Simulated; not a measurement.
Gd+, 63 electrons, occupied as [Xe] 4f7 5d1 6s1. Calculated with a radial shooting solver on a logarithmic mesh with Libxc functionals: scalar-relativistic Kohn-Sham, B86b exchange with PBE correlation, spin-polarised, spherical densities, finite nucleus; open shells are filled with parallel spins first (spin-orbit coupling, left out, can overturn this in heavy ions); Fermi nuclear charge, rms radius 5.1569 fm.

Local quantities along the radius. ELF = 1/(1 + alpha^2) is the electron localisation function; alpha = (tau - tau_W)/tau_unif compares the Pauli kinetic energy density with that of the uniform gas (summed over spins). tau is taken from the large components.

```
   r/bohr * ELF (the largest magnitude, 0.999, reaches the edge; | marks zero)
 0.000915 |                                                      *
  0.00124 |                                                      *
 0.001681 |                                                      *
 0.002278 |                                                      *
 0.003087 |                                                      *
 0.004184 |                                                      *
  0.00567 |                                                      *
 0.007684 |                                                      *
   0.0105 |                                                     *
  0.01423 |                                                  *
  0.01928 |                                        *
  0.02613 |                      *
  0.03542 |                  *
    0.048 |                               *
  0.06505 |                                        *
  0.08816 |                                *
   0.1195 |                  *
   0.1619 |                              *
   0.2195 |                                        *
   0.2974 |                    *
   0.4031 |                  *
   0.5463 |                                       *
   0.7404 |                              *
    1.003 |                 *
    1.371 |                               *
    1.858 |                              *
    2.518 |             *
    3.412 |                  *
    4.625 |                            *
    6.268 |              *
    8.495 |*
```

On this mesh the ELF has minima near r = 0.030, 0.12, 0.35, 1.0, 2.9 bohr, which separate the shells, and maxima near 0.065 (0.74), 0.22 (0.74), 0.55 (0.73), 1.6 (0.63), 4.6 (0.52).

Time and hardware: the run behind this needed 0.3 s of wall time on one thread (processor not recorded).
